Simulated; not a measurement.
Reactions of C2H7InO2, SMILES `C[O][In]([CH3])[OH]`.

Isolated molecules relaxed with PBE0-D4/def2-TZVP; ΔE leaves out vibrations. CCSD(T)/CBS is the MP2 limit (def2-TZVPP, def2-QZVPP) plus CCSD(T) − MP2 in def2-TZVPP, frozen cores. This one scheme is used for every species. DFT in def2-TZVPP. Triplets are unrestricted, without spin–orbit coupling. Elements past krypton have def2 core potentials. For In outer-core shells are correlated without core-valence functions, which leaves a few kJ/mol of doubt a bond. One conformer a species, not always the lowest.

```
                                                                          reaction  PBE0-D4 (eV)  ωB97X-V (eV)  B2PLYP (eV)  PBE-D4 (eV)  CCSD(T)/CBS(def2) (eV)
                          `C[O][In]([CH3])[OH]` + H–F → `C[O][In]([CH3])[F]` + H₂O         -0.43         -0.47        -0.44        -0.44                   -0.40
                 `C[O][In]([CH3])[OH]` + silanol → `C[O][In]([OH])[O][SiH3]` + CH₄         -0.45         -0.53        -0.52        -0.45                   -0.54
`C[O][In]([CH3])[OH]` + `O[Si]1(Cl)CO1` → `CO[Si]1(Cl)CO1` + `[CH3][In]([OH])[OH]`         -0.07         -0.08        -0.08        -0.07                   -0.08
                 `C[O][In]([CH3])[OH]` → `[CH2]` (triplet) + `[CH3][In]([OH])[OH]`          3.85          4.01         3.79         3.95                    3.85
```

Largest T1 diagnostic: 0.016, for `C[O][In]([OH])[O][SiH3]`.

Wall-clock times of runs on species here (2 to 13 atoms): PBE-D4/def2-TZVPP single point (11 runs), 0.2 to 9 s each on 2 to 4 threads; PBE0-D4/def2-TZVP relaxation (11 runs), 0.76 s to 3 min each on 2 to 4 threads, plus one NVIDIA H100 GPU for one of the runs. They ran on various AMD EPYC, Arm Neoverse and Intel Xeon processors (where recorded). Some hosts and some GPUs were shared, and the program was a development build.
